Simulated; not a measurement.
Input file:

```yaml
crystal:
  lattice:
    - [7.398, 0.0, 0.0]
    - [-3.699, 6.406856, 0.0]
    - [0.0, 0.0, 12.0]
  atoms:
    - { symbol: C, position: [0.0, 0.0, 0.08333333] }
    - { symbol: C, position: [0.22222222, 0.11111111, 0.08333333] }
    - { symbol: C, position: [0.0, 0.33333333, 0.08333333] }
    - { symbol: C, position: [0.22222222, 0.44444444, 0.08333333] }
    - { symbol: C, position: [0.0, 0.66666666, 0.08333333] }
    - { symbol: C, position: [0.22222222, 0.77777777, 0.08333333] }
    - { symbol: C, position: [0.33333333, 0.0, 0.08333333] }
    - { symbol: C, position: [0.55555556, 0.11111111, 0.08333333] }
    - { symbol: C, position: [0.33333333, 0.33333333, 0.08333333] }
    - { symbol: C, position: [0.55555555, 0.44444444, 0.08333333] }
    - { symbol: C, position: [0.33333333, 0.66666666, 0.08333333] }
    - { symbol: C, position: [0.55555555, 0.77777777, 0.08333333] }
    - { symbol: C, position: [0.66666667, 0.0, 0.08333333] }
    - { symbol: C, position: [0.88888889, 0.11111111, 0.08333333] }
    - { symbol: C, position: [0.66666667, 0.33333333, 0.08333333] }
    - { symbol: C, position: [0.88888889, 0.44444444, 0.08333333] }
    - { symbol: C, position: [0.66666666, 0.66666666, 0.08333333] }
    - { symbol: C, position: [0.88888889, 0.77777777, 0.08333333] }
    - { symbol: Al, position: [0.40740741, 0.48148148, 0.2325] }
    - { symbol: Cl, position: [0.18518519, 0.03703704, 0.23] }
    - { symbol: Cl, position: [0.34243526, 0.72307852, 0.27504167] }
    - { symbol: Cl, position: [0.16580491, 0.17491488, 0.27504167] }
basis:
  ecutwfc: 420.0
kpoints:
  mp_grid: { grid: [2, 2, 1] }
hamiltonian:
  xc: pbe
  pseudopotentials: { kind: paw, paw: { folder: soft_1 } }
scf:
  occupations: { method: gaussian, width: 0.02 }
  lower_state_search: "off"
relax:
  f_tol: 0.03
  max_steps: 60
  adjacent_minimum: "off"
```

Run as:

```bash
$ dft run input.yaml --threads 1 --pin off --max-ram 3072MiB --backend cpu --events-out ev --progress --plain --runs-dir out
```

Hardware: 1 thread of Intel(R) Xeon(R) Processor @ 2.50GHz (Skylake/Cascade Lake), with other jobs on the host.

**Question.** Roughly how long does this run take, and how much memory?

**Answer.** 8.5 min, with a peak of 0.72 GiB, for 25 ionic steps.
